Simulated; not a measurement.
Calculated with an electronic-structure code (gas phase, PBE0-D4/def2-TZVP geometries, no zero-point term in ΔE). CCSD(T)/CBS adds triple-zeta CCSD(T) − MP2 to the extrapolated MP2 energy (def2 sets, frozen cores). Functionals use def2-TZVPP. B3LYP here is the variant with VWN-RPA as its local correlation; programs differ in this. Elements past krypton have def2 core potentials. For Ga, I outer-core shells are correlated without core-valence functions, which leaves a few kJ/mol of doubt a bond. Scalar relativity is left out up to krypton. Each species was taken in one conformer, which may not be the lowest.

Consider the formal exchange of groups at a B–C bond: `CB[CH2][GaH2]` + `O[SiH2]I` → `CB[SiH](O)I` + `[CH3][GaH2]`.

| level | ΔE (kJ/mol) | difference from CCSD(T)/CBS |
| --- | --- | --- |
| r2SCAN-D4 | 41.5 | -5.0 |
| ωB97X-V | 44.1 | -2.4 |
| B2PLYP | 47.2 | 0.7 |
| B3LYP | 44.6 | -1.9 |
| HF/def2-TZVPP | 54.1 | 7.6 |
| MP2/def2-TZVPP | 51.6 | 5.1 |
| CCSD(T)/def2-TZVPP | 46.9 | 0.4 |
| HF/def2-QZVPP | 54.7 | 8.2 |
| MP2/def2-QZVPP | 51.6 | 5.1 |
| HF/CBS(def2) | 54.8 | 8.3 |
| CCSD(T)/CBS | 46.5 | 0 |

Largest T1 diagnostic among the species: 0.012.

From PBE to PBE0 (25 % exact exchange), in def2-TZVPP and without D4, ΔE moves by +5.1 kJ/mol.

CCSD(T)/CBS has its own doubt, a few kJ/mol and more with outer-core shells, so smaller differences from it don't rank the levels.

Wall-clock times of runs on species here (6 to 12 atoms): PBE0-D4/def2-TZVPP single point (4 runs), 1.6 to 14 s each; CCSD(T)/def2-TZVPP single point (4 runs), 17 s to 4.7 min each. They ran on 2 to 4 threads of various AMD EPYC and Arm Neoverse processors (where recorded). Some hosts were shared, so the times are rough. The program was a development build.
